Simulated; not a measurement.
Reaction (formal exchange of groups at a B–Si bond): `OB[Si](F)(F)Cl` + `FCCl` → `OBC(F)Cl` + `F[SiH](F)Cl`

Isolated molecules relaxed with PBE0-D4/def2-TZVP; ΔE leaves out vibrations. CCSD(T)/CBS adds triple-zeta CCSD(T) − MP2 to the extrapolated MP2 energy (def2 sets, frozen cores). This one scheme is used for every species. Functionals use def2-TZVPP. Each species was taken in one conformer, which may not be the lowest.

CCSD(T)/CBS gives -32.3 kJ/mol.

**Question.** Another level gave -25.5 kJ/mol. Which?
A. B97M-V/def2-TZVPP
B. revPBE/def2-TZVPP
C. LDA (SPW92)/def2-TZVPP
D. PBE0/def2-TZVPP

**Answer.** D. PBE0 -25.5, B97M-V -29.6, revPBE -19.7, LDA (SPW92) -33.7 kJ/mol.

Largest T1 diagnostic among the species: 0.013.

Leaving LDA and LC-ωPBE aside and taking each functional with its dispersion term where it has one, the values, not all of them listed here, spread over 12.4 kJ/mol, from ωB97M-V to revPBE-D4. LDA lies −10.0 kJ/mol from PBE without D4. From BLYP to BHLYP (50 % exact exchange), in def2-TZVPP and without D4, ΔE moves by −5.3 kJ/mol. At CCSD(T), def2-SVP lies −4.6 kJ/mol from the extrapolated value and def2-TZVPP −0.1 kJ/mol.

CCSD(T)/CBS has its own doubt, a few kJ/mol and more with outer-core shells, so smaller differences from it don't rank the levels.

Wall times of runs on species here (5 to 8 atoms): revPBE-D4/def2-TZVPP single point (4 runs), 0.55 to 2.5 s each; PBE0-D4/def2-TZVP vibrational analysis (4 runs), 9.5 s to 2.3 min each. They ran on 2 to 4 threads of Arm Neoverse V1 or Arm Neoverse V2 (where recorded). Some hosts were shared, so the times are rough. The program was a development build.
